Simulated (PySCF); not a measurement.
The PySCF input:
```python
from pyscf import gto, scf, mp

mol = gto.Mole()
mol.atom = '''
    O     1.59952733    0.87545052   -0.67687010
    S     0.60214094    0.39875339    0.24138734
    O     0.78650253    0.70464053    1.63338603
    C    -1.06639478    0.92788654   -0.29957718
    C    -1.60702172   -0.31440064   -0.97277248
    C    -1.15076282   -1.51187602   -0.13277313
    C     0.35103521   -1.40161625    0.01280255
    H    -1.61765612    1.19700565    0.59605374
    H    -0.96068093    1.78115244   -0.95933744
    H    -2.69436558   -0.28881279   -1.05393113
    H    -1.18825946   -0.39722459   -1.97751409
    H    -1.44273338   -2.45088175   -0.60455652
    H    -1.61813355   -1.46124186    0.85248222
    H     0.75341325   -1.91841049    0.87624760
    H     0.88478642   -1.68233103   -0.88984786
'''
mol.basis = 'sto-3g'
mol.verbose = 4
mol.build()

mf = scf.RHF(mol)
mf.kernel()

pt = mp.MP2(mf)
pt.kernel()
print('E(MP2) = %.10f' % pt.e_tot)
```

Problem. What does this run give for the SCF-reference HOMO-LUMO gap, SCF-reference Mulliken (on the basis functions themselves) charges in atom order, MP2 correlation energy, nuclear repulsion energy, SCF-reference dipole moment, SCF-reference HOMO energy?

Solution. 
The SCF-reference HOMO-LUMO gap comes out as 17.12 eV. The SCF-reference Mulliken (on the basis functions themselves) charges in atom order comes out as O1 -0.58, S2 1.19, O3 -0.58, C4 -0.23, C5 -0.11, C6 -0.11, C7 -0.23, H8 0.09, H9 0.09, H10 0.07, H11 0.07, H12 0.07, H13 0.07, H14 0.09, H15 0.09 and the MP2 correlation energy is -0.3268 Eh. The nuclear repulsion energy comes out as 431.1598 Eh and the SCF-reference dipole moment comes out as 4.74 D. The SCF-reference HOMO energy is -7.13 eV.
